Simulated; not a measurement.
Calculated with an electronic-structure code (gas phase, PBE0-D4/def2-TZVP geometries, no zero-point term in ΔE). CCSD(T)/CBS is the MP2 limit (def2-TZVPP, def2-QZVPP) plus CCSD(T) − MP2 in def2-TZVPP, frozen cores. DFT in def2-TZVPP. HSE06 is defined as in plane-wave codes. Elements past krypton have def2 core potentials. For Ga, Sn outer-core shells are correlated without core-valence functions, which leaves a few kJ/mol of doubt a bond. Scalar relativity is left out up to krypton. One conformer a species, not always the lowest.

`F[CH2][GaH][SnH3]` + `NCF` → `F[CH2][GaH][F]` + `N[CH2][SnH3]`  (formal exchange of groups at a Ga–Sn bond)

| level | ΔE (kJ/mol) | difference from CCSD(T)/CBS |
| --- | --- | --- |
| B97M-V | -53.2 | 1.0 |
| PBE0-D4 | -39.2 | 15.0 |
| HSE06-D4 | -38.9 | 15.3 |
| BHLYP-D4 | -43.0 | 11.2 |
| ωB97M-V | -48.8 | 5.4 |
| B2PLYP | -52.3 | 1.9 |
| PBE-QIDH | -49.7 | 4.5 |
| r2SCAN | -46.1 | 8.1 |
| PBE0 | -39.0 | 15.2 |
| r2SCANh | -45.0 | 9.2 |
| HSE06 | -38.8 | 15.4 |
| LC-ωPBE | -51.4 | 2.8 |
| CCSD/def2-TZVPP | -54.7 | -0.5 |
| MP2/def2-QZVPP | -65.0 | -10.8 |
| MP2/CBS(def2) | -63.1 | -8.9 |
| CCSD/CBS(def2) | -53.0 | 1.2 |
| CCSD(T)/CBS | -54.2 | 0 |

Largest T1 diagnostic among the species: 0.013.

At CCSD(T), def2-SVP lies +4.1 kJ/mol from the extrapolated value and def2-TZVPP −1.6 kJ/mol. Leaving LDA and LC-ωPBE aside and taking each functional with its dispersion term where it has one, the values spread over 14.4 kJ/mol, from B97M-V to HSE06-D4. LDA lies +7.7 kJ/mol from PBE without D4. In def2-TZVPP, CCSD(T) changes the Hartree–Fock value by −10.2 kJ/mol (the triples alone add −1.2 kJ/mol) and MP2 changes it by −19.0 kJ/mol.

CCSD(T)/CBS has its own doubt, a few kJ/mol and more with outer-core shells, so smaller differences from it don't rank the levels.

Wall-clock times of runs on species here (7 to 10 atoms): LC-wPBE/def2-TZVPP single point (4 runs), 1.1 to 5.5 s each; BHLYP-D4/def2-TZVPP single point (4 runs), 1.1 to 7.5 s each; B97M-V/def2-TZVPP single point (4 runs), 4 to 19 s each; wB97M-V/def2-TZVPP single point (4 runs), 4.3 to 24 s each; PBE0-D4/def2-TZVP relaxation (4 runs), 8 s to 4.9 min each; PBE0-D4/def2-TZVP vibrational analysis (4 runs), 32 s to 5.2 min each. They ran on 2 threads of Arm Neoverse V1 or Arm Neoverse V2. The hosts were shared, and the program was a development build.
